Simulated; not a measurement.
Results of a calculation; reference values are marked as such.
All-electron atom: Bi3+ in [Hg]. Level of theory: Dirac Kohn-Sham, LDA (Slater exchange, Perdew-Wang correlation), spin-unpolarised, spherical densities, point nucleus (a radial shooting solver on a logarithmic mesh with Libxc functionals).

Unscreened Slater integrals over Kohn-Sham orbitals (hartree). Large and small components are both included.

integral            value
F0(6s1/2,6s1/2)   0.44767
F0(6s1/2,5d5/2)   0.52375
G2(6s1/2,5d5/2)   0.11560
F0(6s1/2,5d3/2)   0.52721
G2(6s1/2,5d3/2)   0.10563
F0(6s1/2,5p3/2)   0.54543
G1(6s1/2,5p3/2)  0.049146
F0(5d5/2,5d5/2)   0.72891
F2(5d5/2,5d5/2)   0.38203
F4(5d5/2,5d5/2)   0.25568
F0(5d5/2,5d3/2)   0.74078
F2(5d5/2,5d3/2)   0.38792
G2(5d5/2,5d3/2)   0.38722
G4(5d5/2,5d3/2)   0.25931
F0(5d5/2,5p3/2)   0.80744
F2(5d5/2,5p3/2)   0.41177
G1(5d5/2,5p3/2)   0.50774
G3(5d5/2,5p3/2)   0.31627
F0(5d3/2,5d3/2)   0.75338
F2(5d3/2,5d3/2)   0.39492
F0(5d3/2,5p3/2)   0.82443
F2(5d3/2,5p3/2)   0.42534
G1(5d3/2,5p3/2)   0.53192
G3(5d3/2,5p3/2)   0.33150
F0(5p3/2,5p3/2)   0.92295
F2(5p3/2,5p3/2)   0.49716

The run behind this needed 0.16 s of wall time on one thread of Arm Neoverse V2. The host was shared with other jobs, which can slow a run.
